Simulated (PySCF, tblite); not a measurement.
Isomers of C5H15FSi3, one GFN2-xTB conformer each. Single-point energies are computed at PBE0/pcSseg-1 (PySCF, gas phase, no added dispersion term), electronic only.

| SMILES | GFN2-xTB relative energy (kJ/mol) |
| --- | --- |
| CC[C@@H]1[SiH2][Si@H](C[SiH3])[C@H]1F | 14.2 |
| C[Si@@H]1C[Si@@H](CC[SiH3])[C@H]1F | 55.2 |
| C[SiH2]C[Si@@H]1CC[SiH2][C@H]1F | 0.0 |

Conformers: `[CH3:1][CH2:2][C@@H:3]1[SiH2:4][Si@H:5]([CH2:6][SiH3:7])[C@H:8]1[F:9]` with C1–C2–C3–Si4 -66°, Si4–Si5–C6–Si7 -47°, C2–C3–Si4–Si5 -136°, C3–Si4–Si5–C6 120°, Si4–Si5–C8–F9 -132°, C2–C3–C8–Si5 141°; `[CH3:1][Si@@H:2]1[CH2:3][Si@@H:4]([CH2:5][CH2:6][SiH3:7])[C@H:8]1[F:9]` with C3–Si4–C5–C6 167°, Si4–C5–C6–Si7 -179°, C1–Si2–C3–Si4 -122°, Si2–C3–Si4–C5 -107°, C3–Si4–C8–F9 -125°, C1–Si2–C8–Si4 123°; `[CH3:1][SiH2:2][CH2:3][Si@@H:4]1[CH2:5][CH2:6][SiH2:7][C@H:8]1[F:9]` with C1–Si2–C3–Si4 64°, Si2–C3–Si4–C5 177°, C3–Si4–C5–C6 -152°, Si4–C5–C6–Si7 45°, C5–C6–Si7–C8 -35°, C6–Si7–C8–F9 -108°.

Task: What does PBE0/pcSseg-1 give for the same structures?

Result: 
```tsv
SMILES	PBE0/pcSseg-1 E (Eh)	PBE0/pcSseg-1 (kJ/mol)	GFN2-xTB (kJ/mol)	point group
C[SiH2]C[Si@@H]1CC[SiH2][C@H]1F	-1167.12581	0.0	0.0	C1
C[Si@@H]1C[Si@@H](CC[SiH3])[C@H]1F	-1167.10594	52.2	55.2	C1
CC[C@@H]1[SiH2][Si@H](C[SiH3])[C@H]1F	-1167.08810	99.0	14.2	C1
```

Both levels put the same isomer lowest; measured from each level's own lowest isomer, the values differ by up to 84.8 kJ/mol (CC[C@@H]1[SiH2][Si@H](C[SiH3])[C@H]1F: 14.2 against 99.0). As drawn, the highest has a four-membered ring and an Si–Si bond, which the lowest lacks.

Task: Which frontier levels, dipoles and rotational constants go with these structures?

Result: 
```tsv
SMILES	HOMO (eV, PBE0/pcSseg-1)	LUMO (eV)	dipole (D)	A, B, C (MHz)
C[SiH2]C[Si@@H]1CC[SiH2][C@H]1F	-7.51	0.23	2.29	1747, 516.7, 455.8
C[Si@@H]1C[Si@@H](CC[SiH3])[C@H]1F	-7.18	0.05	2.30	2304, 405.5, 374.5
CC[C@@H]1[SiH2][Si@H](C[SiH3])[C@H]1F	-7.49	-0.40	1.66	1228, 580.6, 542.2
```

Task: What happens when harmonic zero-point energies from GFN2-xTB frequencies are added?

Result: 
| SMILES | ZPE (kJ/mol) | electronic (kJ/mol) | with ZPE (kJ/mol) |
| --- | --- | --- | --- |
| C[SiH2]C[Si@@H]1CC[SiH2][C@H]1F | 469.1 | 0.0 | 0.0 |
| C[Si@@H]1C[Si@@H](CC[SiH3])[C@H]1F | 466.6 | 52.2 | 49.8 |
| CC[C@@H]1[SiH2][Si@H](C[SiH3])[C@H]1F | 465.2 | 99.0 | 95.1 |

The zero-point energies span 3.9 kJ/mol. The order is unchanged.

Wall-clock times with 24 atoms in the input: PBE0/pcSseg-1 NMR shielding in PySCF (3 runs), 97 s to 2.4 min each. They ran on one thread of Arm Neoverse N1. Each time covers all that its run computed. The hosts were shared, so the times are rough.
